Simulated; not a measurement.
The gradient vanishes at this geometry of C2H5N (point group Cs).

```xyz
8

C      0.4090    -0.7669    -0.0280
N      1.2599     0.1525     0.3493
C     -0.9479    -0.1979    -0.2771
H      1.0253     1.1605     0.4637
H      2.2274    -0.0893     0.5552
H     -1.0500     0.9009    -0.1127
H     -1.6760    -0.7248     0.3601
H     -1.2478    -0.4351    -1.3104
```
Charge 0, spin multiplicity 1.

Minimum or saddle, according to PBE/def2-TZVP, restricted?

Minimum. Harmonic wavenumbers (cm⁻¹): 184, 467, 689, 744, 921, 995, 1005, 1192, 1319, 1390, 1391, 1460, 1608, 2819, 3000, 3025, 3097, 3477. Another start of this set ends 33.6 kcal/mol lower at this level ([H]/N=C/C; Cs).
